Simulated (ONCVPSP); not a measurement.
Cutoff test, plutonium (Pu), ONCV

plutonium (Pu), optimised norm-conserving Vanderbilt (ONCV), made with ONCVPSP 4.0.1 (PBE, scalar-relativistic). Core [Xe] 4f14 5d10, reference 5f5.5 6s2 6p6 6d0.5 7s2. Waves: 6s+7s: rc 2.35 bohr, ncon 5, nbas 9, qcut 5.5 1/bohr, 2 projectors; 6p: rc 2.85 bohr, ncon 3, nbas 7, qcut 3.8 1/bohr, 3 projectors, debl 3.1 Ha; 6d: rc 4.00 bohr, ncon 4, nbas 9, qcut 4.5 1/bohr, 2 projectors, debl 2.4 Ha; 5f: rc 1.85 bohr, ncon 3, nbas 7, qcut 7.5 1/bohr, local. Local part: the f channel. Core correction: Teter function, fcfact 4.25, rcfact 1.6.

**Question.** For each optimised wave give the share of its norm inside rc, the residual kinetic energy above qcut (Ha) and the cutoffs (Ha) for errors of 10, 1, 0.1 and 0.01 mHa per electron.

**Answer.**

| wave | norm inside rc | residual KE | 10 mHa | 1 mHa | 0.1 mHa | 0.01 mHa |
| --- | --- | --- | --- | --- | --- | --- |
| 6s | 0.966 | 1.7e-05 | 8.9 | 11.5 | 13.6 | 19.7 |
| 7s | 0.079 | 9.2e-06 | 7.0 | 10.5 | 13.0 | 15.1 |
| 6p | 0.950 | 5.3e-06 | 4.0 | 5.1 | 6.3 | 7.4 |
| p projector 2 | 0.181 | 2.8e-05 | 4.7 | 5.3 | 6.1 | 18.2 |
| p projector 3 | 0.130 | 2.8e-02 | 9.0 | 21.3 | 37.0 | 66.9 |
| 6d | 0.711 | 8.7e-10 | 3.5 | 4.9 | 6.2 | 7.2 |
| d projector 2 | 0.207 | 3.8e-07 | 5.4 | 6.8 | 8.0 | 8.8 |
| 5f | 0.808 | 3.9e-04 | 22.9 | 26.6 | 62.3 | not reached |

The occupied waves need 27 Ha and 62 Ha for 1 and 0.1 mHa. Note: ghosts flagged at negative energy: s at -153.2 eV; GHOST(+) flagged for p at 184.8 eV, d at 435.0 eV. A true bound ghost makes a file unfit for plane-wave use.

Time and hardware: the ONCVPSP run behind this took 6.2 s of wall time on one thread (processor not recorded).
